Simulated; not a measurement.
Fm3+, configuration [Rn] 5f(up 5.5, down 5.5) (fractional occupations, a model configuration). All-electron calculation, non-relativistic Kohn-Sham, r2SCAN, spin-polarised, spherical densities, point nucleus; meta-GGA in the generalised Kohn-Sham scheme; relativity is left out, which matters for an element this heavy. Program: a radial shooting solver on a logarithmic mesh with Libxc functionals.

Normalised radial functions P(r) = r R(r), r in bohr:

```
   r/bohr * 5d (the largest magnitude, 1.37, reaches the edge; | marks zero)
 0.001874                             *
  0.00252                             *
 0.003388                             *
 0.004519                             *
 0.006075                             *
 0.008168                             *
  0.01089                             *
  0.01465                             |*
  0.01969                             |*
  0.02627                             |  *
  0.03531                             |    *
  0.04748                             |      *
  0.06383                             |         *
  0.08514                             |          *
   0.1145                             |      *
   0.1539                          *  |
   0.2053                *            |
    0.276               *             |
    0.371                            *|
   0.4948                             |                *
   0.6653                             |                          *
   0.8945                             |                     *
    1.203                             |          *
    1.604                             |  *
    2.157                             |*
    2.899                             *
    3.867                             *
    5.199                             *
```

5d: eigenvalue -173.81 eV, 2 radial nodes at r = 0.143, 0.378 bohr, <r> = 0.746 bohr, 90 % of the charge inside 1.08 bohr.

Timing: the run behind this took 0.23 s of wall time on one thread (processor not recorded).
